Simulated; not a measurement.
System: BrCl, charge 0, singlet. BrCl (SMILES ClBr).
B3LYP-D3(BJ)/def2-TZVP minimum from the program:
```
Cl
Br 1 2.1653
```

Property: atomisation energy (electronic, to ground-state atoms), in kcal/mol. Open shells are spin-unrestricted; no spin-orbit coupling. Cores are frozen in correlated methods (noble-gas shells, and filled d and f shells in the p block). No relativity. CBS(X,Y): correlation extrapolated as X^-3, Hartree-Fock from the larger set. A bracket is a step between two methods taken in the basis named. Double hybrids freeze cores in their MP2 part. Spin-orbit terms, left out, reach several kcal/mol for Br and I, and more for heavier atoms.

CCSD(T)/CBS(def2-TZVPP,def2-QZVPP) + [CCSDT(Q) - CCSD(T)]/def2-TZVPP + [CCSDTQ - CCSDT(Q)]/def2-SVP gives 55.8 kcal/mol.

Task: How far off this value is PBE/def2-TZVPD, in which direction, and which of these levels come nearer: r2SCAN/def2-TZVPD, B3LYP/def2-TZVPD, PBE0/def2-TZVPD, wB97M-V/def2-TZVPD, B2PLYP/def2-TZVPD, CCSD(T)/CBS(def2-TZVPP,def2-QZVPP)?

Result: PBE gives 61.9 kcal/mol, 6.1 kcal/mol above it. Differences of the others: r2SCAN/def2-TZVPD 0.8; B3LYP/def2-TZVPD -3.3; PBE0/def2-TZVPD 0.1; wB97M-V/def2-TZVPD -0.9; B2PLYP/def2-TZVPD -3.6; CCSD(T)/CBS(def2-TZVPP,def2-QZVPP) -0.2 kcal/mol. Nearer than PBE: r2SCAN/def2-TZVPD, B3LYP/def2-TZVPD, PBE0/def2-TZVPD, wB97M-V/def2-TZVPD, B2PLYP/def2-TZVPD, CCSD(T)/CBS(def2-TZVPP,def2-QZVPP).
